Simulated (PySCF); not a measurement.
## CH5BGeO3

CH5BGeO3 is a germylene (divalent Ge1, bonded to 1 C + 1 O), neutral, singlet. The structure, one conformer, was relaxed in the gas phase by PBE0-D3(BJ)/def2-SVP. No frequency run checks that it is a minimum.

The strong deshielding of the divalent centre rests on a low-lying excitation, and density functionals tend to overstate it.

SMILES: [CH3][Ge][O]B(O)O

| atom | x (Å) | y (Å) | z (Å) |
| --- | --- | --- | --- |
| Ge1 | 1.310 | 0.858 | -1.369 |
| C2 | 1.951 | -0.336 | 0.088 |
| O3 | -0.399 | 1.044 | -0.801 |
| B4 | -1.293 | 0.242 | -0.157 |
| O5 | -1.188 | -1.119 | -0.243 |
| O6 | -2.322 | 0.777 | 0.569 |
| H7 | 3.011 | -0.604 | -0.036 |
| H8 | 1.822 | 0.171 | 1.061 |
| H9 | 1.332 | -1.248 | 0.110 |
| H10 | -1.895 | -1.552 | 0.247 |
| H11 | -2.295 | 1.738 | 0.542 |

Shieldings: GIAO PBE0/pcSseg-1. Shifts are against computed references at the same level: C TMS (σ 184.4 ppm), H TMS (σ 31.27 ppm). Core levels by delta-SCF with SCAN, pcX-2 on the ionised atom and pcseg-1 elsewhere, spin-free X2C; from the vacuum level, for chosen atoms.

(1) Give the shieldings and core levels atom by atom.

(2) Which of O3, O5, O6 holds its core electrons tightest, and by how much against the loosest?

(3) By CAM-B3LYP/def2-SVPD (TDDFT singlets, Tamm-Dancoff triplets, ionisation by delta-SCF), where does absorption start, and what does vertical ionisation take?

Answers

(1) 
```csv
atoms,bonded to,σ (ppm),δ (ppm),core level (eV)
Ge1,1 C + 1 O,304.4,-,-
C2,1 Ge + 3 H,144.9,39.5,1s 289.71
O3,1 B + 1 Ge,53.2,-,1s 537.41
B4,3 O,82.2,-,1s 197.90
O5,1 B + 1 H,249.7,-,1s 538.97
O6,1 B + 1 H,242.6,-,1s 538.93
H7 H8 H9,1 C,29.99,1.27,-
H10,1 O,28.33,2.93,-
H11,1 O,28.10,3.16,-
```

Values are those of this one static structure, with the three H of a rotating XH3 group averaged; atoms that internal rotation interchanges would show their mean in an NMR spectrum.

(2) O5 (bonded to 1 B + 1 H), by 1.56 eV over O3 (bonded to 1 B + 1 Ge).

(3) The lowest singlet lies at 3.12 eV (f 0.023), the strongest of the first 6 at 6.99 eV (f 0.400), the lowest triplet at 2.05 eV; vertical ionisation takes 8.86 eV.

Shieldings and excitations lack spin-orbit coupling, which matters at and next to atoms heavier than Zn.

Time and hardware: 3 timed runs behind this (inputs of 11 atoms) needed 16 to 64 s of wall time each, on one thread of Arm Neoverse V1. Of these: PBE0/pcSseg-1 NMR shielding, 16 s; TDDFT CAM-B3LYP/def2-SVPD, 64 s. The times give a sense of scale, and aren't a controlled comparison. The hosts were shared with other jobs.
